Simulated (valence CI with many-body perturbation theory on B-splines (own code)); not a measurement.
## Forbidden lines of Rf64+

Method: relativistic CI+MBPT: four valence electrons over a frozen Dirac-Fock core [Kr], radial functions for each j: 9 s, 9 p, 10 d, 8 f, 5 g, 3 h, 1 i, with the one-electron correlation potential Σ1 (screened to all orders), the two-electron term Σ2, the three-electron term Σ3, Breit, model QED; selected single and double excitations, second order for the rest (own B-spline code, finite nucleus).

No measured spectrum was set against this ion. As an estimate, large intervals hold to a few tenths of a per cent, small ones and those within an open d or f shell to about a per cent. The list stops below the first excitations out of the core. Only levels of the ground parity were solved; by the run's estimate the other parity begins above the list, which can be wrong where configurations are misplaced.

Lines 1 to 21 of 21 in falling wavelength, among levels below 224.29 eV, chosen from the decays that carry over 1 % of a level's rate. Wavelengths and rates use the calculated energies. Electric multipoles are in the length gauge, E1 and E2 with the static RPA response of the core. S is in atomic units (e²a₀⁴ for E2 and M2, e²a₀⁶ for E3), for M1 in squared Bohr magnetons. Weak lines are less certain than strong ones. Lines between different terms over intervals too small for the method are left out, as are lines whose strength nearly cancels. The highest levels of a list are the least certain.

Levels are named by their leading jj configuration (3d3/2^4 stands for four electrons in 3d with j = 3/2), which in mixed levels can hold well under half, so a name can repeat and another be missing. Letters in brackets count levels of one name in rising energy.

```csv
λ vac (nm),Upper,Lower,Type,A (s⁻¹),S (a.u.)
706.4,(4d3/2^3 4d5/2) J=3,(4d3/2^3 4d5/2) J=2,M1,2.37e+01,2.16e+00
293.7,(4d3/2^3 4d5/2) J=3,(4d3/2^3 4d5/2) J=4,M1,2.51e+02,1.65e+00
119.3,(4d3/2^3 4d5/2) J=2,(4d3/2^3 4d5/2) J=1,M1,5.53e+03,1.74e+00
12.89,(4d3/2^2 4d5/2^2) J=2,(4d3/2^3 4d5/2) J=3,M1,4.42e+05,1.75e-01
12.66,(4d3/2^2 4d5/2^2) J=2,(4d3/2^3 4d5/2) J=2,M1,3.37e+06,1.27e+00
12.53,(4d3/2^2 4d5/2^2) J=4 [a],(4d3/2^3 4d5/2) J=3,M1,1.35e+06,8.84e-01
12.40,(4d3/2^2 4d5/2^2) J=3 [a],(4d3/2^3 4d5/2) J=3,M1,7.61e+06,3.77e+00
12.19,(4d3/2^2 4d5/2^2) J=3 [a],(4d3/2^3 4d5/2) J=2,M1,5.33e+06,2.51e+00
12.01,(4d3/2^2 4d5/2^2) J=4 [a],(4d3/2^3 4d5/2) J=4,M1,1.18e+07,6.80e+00
12.00,(4d3/2^3 4d5/2) J=1,(4d3/2^4) J=0,M1,1.31e+07,2.52e+00
11.63,(4d3/2^2 4d5/2^2) J=5,(4d3/2^3 4d5/2) J=4,M1,6.16e+06,3.95e+00
11.58,(4d3/2^2 4d5/2^2) J=3 [b],(4d3/2^3 4d5/2) J=3,M1,1.90e+06,7.65e-01
11.52,(4d3/2^2 4d5/2^2) J=1,(4d3/2^3 4d5/2) J=2,M1,1.12e+07,1.91e+00
11.46,(4d3/2^2 4d5/2^2) J=4 [b],(4d3/2^3 4d5/2) J=3,M1,2.38e+06,1.19e+00
11.44,(4d3/2^2 4d5/2^2) J=2,(4d3/2^3 4d5/2) J=1,M1,1.73e+07,4.80e+00
11.39,(4d3/2^2 4d5/2^2) J=6,(4d3/2^3 4d5/2) J=4,E2,6.42e+03,1.43e-03
11.39,(4d3/2^2 4d5/2^2) J=3 [b],(4d3/2^3 4d5/2) J=2,M1,1.86e+05,7.13e-02
11.38,(4d3/2^2 4d5/2^2) J=0,(4d3/2^3 4d5/2) J=1,M1,2.70e+07,1.48e+00
11.14,(4d3/2^2 4d5/2^2) J=3 [b],(4d3/2^3 4d5/2) J=4,M1,5.72e+06,2.05e+00
11.03,(4d3/2^2 4d5/2^2) J=4 [b],(4d3/2^3 4d5/2) J=4,M1,3.00e+04,1.34e-02
10.91,(4d3/2^3 4d5/2) J=2,(4d3/2^4) J=0,E2,2.53e+04,1.74e-03
```

Cost: the calculation behind this needed 91 s on one thread of Arm Neoverse V2. The host was shared with other jobs.
